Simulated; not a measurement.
Reactions of C2H7BN2Si, SMILES `N=C=CNB[SiH3]`.

Computed with an electronic-structure code on PBE0-D4/def2-TZVP structures; ΔE is electronic, products minus reactants. CCSD(T)/CBS adds triple-zeta CCSD(T) − MP2 to the extrapolated MP2 energy (def2 sets, frozen cores). This one scheme is used for every species. Functionals use def2-TZVPP. Each species was taken in one conformer, which may not be the lowest.

```csv
reaction,r2SCAN-D4 (eV),CCSD(T)/CBS(def2) (eV)
`N=C=CNB[SiH3]` + `OCF` → `FCOB[SiH3]` + `N=C=CN`,0.37,0.34
`N=C=CNB[SiH3]` + `OCS` → `[SiH3]BOCS` + `N=C=CN`,0.12,0.10
`N=C=CNB[SiH3]` + `CN[SiH3]` → `CN([SiH3])B[SiH3]` + `N=C=CN`,0.20,0.14
`N=C=CNB[SiH3]` + `C[SiH2]O` → `C[SiH2]OB[SiH3]` + `N=C=CN`,0.29,0.25
```

Largest T1 diagnostic: 0.016, for `N=C=CNB[SiH3]`.

Wall-clock times of runs on species here: PBE0-D4/def2-TZVP vibrational analysis (7 runs), 24 s to 2.9 min each. They ran on 2 to 4 threads of various AMD EPYC, Arm Neoverse and Intel Xeon processors (where recorded). Some shared hosts; development build.
